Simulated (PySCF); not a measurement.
## Radial density of At+ (astatine, charge +1)

M06, [Xe] 4f14 5d10 6s2 6p3 6d1, high-spin 5D determinant (an excited configuration). Computed with PySCF 2.14 in aug-cc-pwCVTZ-PP with ECP60MDF (8s7p6d4f1g, 96 functions), with a scalar-relativistic core potential. This is the valence pseudo-density: the core potential removes the inner electrons and smooths the orbitals near the nucleus.

```
r (bohr)  4πr²ρ (e/bohr)  4πr²(ρα − ρβ)
 0.00549       1.352e-05         0.0000
 0.00924       3.452e-05         0.0000
  0.0155       7.550e-05         0.0000
  0.0261       0.0001273         0.0000
  0.0439       0.0001841         0.0000
  0.0739       0.0003367         0.0000
   0.124        0.002149         0.0001
   0.209         0.02756         0.0009
   0.352          0.7375         0.0221
   0.592           13.16         0.3302
   0.995           21.37         0.0354
    1.67           6.099         1.2919
    2.82           1.848         1.4029
    4.74          0.2673         0.2652
    7.97        0.009819         0.0098
```

Energies and moments cover only the electrons outside the core potential. Spin-orbit coupling is strong in this species (close to jj coupling), so the high-spin LS determinant is a model state, not a physical level. The outer electron is Rydberg-like, and this basis confines it to a smaller radius and binds it less than a complete one would.
